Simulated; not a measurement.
A set of 12 reactions (substitution), with CCSD(T)/CBS values in kJ/mol:

| reaction | ΔE |
| --- | --- |
| `[InH2][CH]1BO1` + H₂Se → `[SeH]C1BO1` + `[InH3]` | 25.9 |
| `C[O][SnH]([CH3])[SH]` + `CC(=N)S` → `C/N=C(\C)S` + `C[O][SnH2][SH]` | 77.9 |
| `CCCBr` + `[NH2][SnH2][F]` → `C[NH][SnH2][F]` + `CCBr` | 45.1 |
| `COC(C)=O` + `[F][AlH][SeH]` → `C[Se][AlH][F]` + `COC=O` | 40.7 |
| `FC[SiH3]` + `[OH][AlH][OH]` → `[OH][AlH][O]CF` + SiH₄ | 19.0 |
| `CCO[SiH2]OC` + `C=C(C)C(=O)O` → `C=C(C)C(=O)OC` + `CO[SiH2]OC` | 55.6 |
| `FC[Se][AlH2]` + CH₃SH → `CSCF` + `[AlH2][SeH]` | -10.7 |
| `CCl` + `C[SiH2]N[SiH3]` → `C[SiH2]N(C)[SiH3]` + HCl | 15.9 |
| `O=COCF` + H₂Te → `FC[TeH]` + `O=CO` | -16.6 |
| `CN[SiH](O)Br` + HCl → `CCl` + `N[SiH](O)Br` | -15.2 |
| `CC(=N)[SiH3]` + CH₃OH → `COC(C)=N` + SiH₄ | -24.6 |
| `FCOCS` + H–F → `FCS` + `OCF` | 9.3 |

Isolated molecules relaxed with PBE0-D4/def2-TZVP; ΔE leaves out vibrations. CBS: MP2 limit from def2 TZ/QZ plus the TZ coupled-cluster correction, frozen cores. This one scheme is used for every species. Functionals use def2-TZVPP. B3LYP here is the variant with VWN-RPA as its local correlation; programs differ in this. Elements past krypton have def2 core potentials. For Br, In, Se, Sn, Te outer-core shells are correlated without core-valence functions, which leaves a few kJ/mol of doubt a bond. Scalar relativity is left out up to krypton. One conformer a species, not always the lowest. Close contacts that the SMILES don't draw, and that count in the energies: Al···F 2.01 Å in `FC[Se][AlH2]`.

**Question.** Give the mean, mean absolute and largest difference (level minus CCSD(T)/CBS, kJ/mol) for: r2SCAN-D4, PBE0-D4, B3LYP-D4, ωB97M-V, B2PLYP, PBE, r2SCAN, HF/def2-TZVPP, SCS-MP2/def2-TZVPP, CCSD(T)/def2-TZVPP, HF/def2-QZVPP, SCS-MP2/def2-QZVPP, HF/CBS(def2), CCSD/CBS(def2). (Best estimate.)

**Answer.** Computed: 
| level | mean | mean absolute | largest |
| --- | --- | --- | --- |
| r2SCAN-D4 | -4.0 | 5.5 | -13.7 |
| PBE0-D4 | -3.9 | 4.7 | -9.5 |
| B3LYP-D4 | -4.8 | 5.4 | -10.6 |
| ωB97M-V | -2.4 | 4.1 | -9.0 |
| B2PLYP | -3.5 | 5.1 | -10.2 |
| PBE | -5.5 | 6.5 | -15.4 |
| r2SCAN | -4.0 | 5.9 | -13.6 |
| HF/def2-TZVPP | -4.7 | 12.2 | 23.3 |
| SCS-MP2/def2-TZVPP | -1.8 | 3.2 | -6.2 |
| CCSD(T)/def2-TZVPP | -1.3 | 3.5 | 8.8 |
| HF/def2-QZVPP | -4.5 | 11.9 | 22.5 |
| SCS-MP2/def2-QZVPP | -1.0 | 1.7 | -3.6 |
| HF/CBS(def2) | -4.5 | 11.9 | 22.4 |
| CCSD/CBS(def2) | 0.1 | 1.0 | 2.1 |

The largest T1 diagnostic in the set is 0.016, for `[InH2][CH]1BO1` (customary mark 0.02).

CCSD(T)/CBS is a level of theory with its own doubt, and the functionals carry their triple-zeta basis error, so these figures describe this set and don't rank the functionals.

Wall-clock times of runs on species here (2 to 16 atoms): PBE0-D4/def2-TZVPP single point (45 runs), 0.15 to 6.5 s each on 2 to 4 threads, plus one NVIDIA H100 GPU for 4 of the runs; B97M-V/def2-TZVPP single point (35 runs), 0.45 to 14 s each on 2 to 4 threads, plus one NVIDIA H100 GPU for 2 of the runs; CCSD(T)/def2-TZVPP single point (45 runs), 0.25 s to 7.9 min each on 2 to 4 threads, plus one NVIDIA H100 GPU for 10 of the runs; PBE0-D4/def2-TZVP vibrational analysis (35 runs), 1.2 s to 3.4 min each on 2 to 4 threads, plus one NVIDIA H100 GPU for 2 of the runs. They ran on various AMD EPYC, Arm Neoverse and Intel Xeon processors (where recorded). Some hosts and some GPUs were shared with other jobs. The program was a development build.
